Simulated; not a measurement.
Values are calculated unless marked as measured or tabulated.
All-electron atom: In in [Kr] 4d10 5s2 5p1. Code: a radial shooting solver on a logarithmic mesh with Libxc functionals. Model: scalar-relativistic Kohn-Sham, B86b exchange with PBE correlation, spin-unpolarised, spherical densities, finite nucleus; Fermi nuclear charge, rms radius 4.6156 fm.

Radial electron density D(r) = 4 pi r^2 rho(r):

```
   r/bohr * D(r) (the largest magnitude, 80.4, reaches the edge; | marks zero)
 0.001028 |*
 0.001382 | *
 0.001873 |  *
 0.002518 |    *
 0.003413 |       *
 0.004588 |           *
 0.006219 |                 *
 0.008361 |                        *
  0.01133 |                                 *
  0.01523 |                                       *
  0.02065 |                                          *
  0.02776 |                                        *
  0.03762 |                                    *
  0.05058 |                                      *
    0.068 |                                               *
  0.09216 |                                                      *
   0.1239 |                                               *
   0.1679 |                                     *
   0.2258 |                                         *
    0.306 |                                          *
   0.4114 |                         *
   0.5575 |            *
   0.7496 |              *
    1.016 |            *
    1.366 |     *
    1.851 |  *
    2.489 |*
    3.346 |*
    4.535 *
    6.097 *
    8.263 *
    11.11 *
```

D(r) has 4 maxima, at r = 0.0208, 0.0922, 0.271, 0.812 bohr, and minima at 0.0411, 0.178, 0.594 bohr, inside which lie 2.01, 11.16, 29.01 electrons.

Cost: the calculation behind this took 0.11 s (wall time) on one thread (processor not recorded).
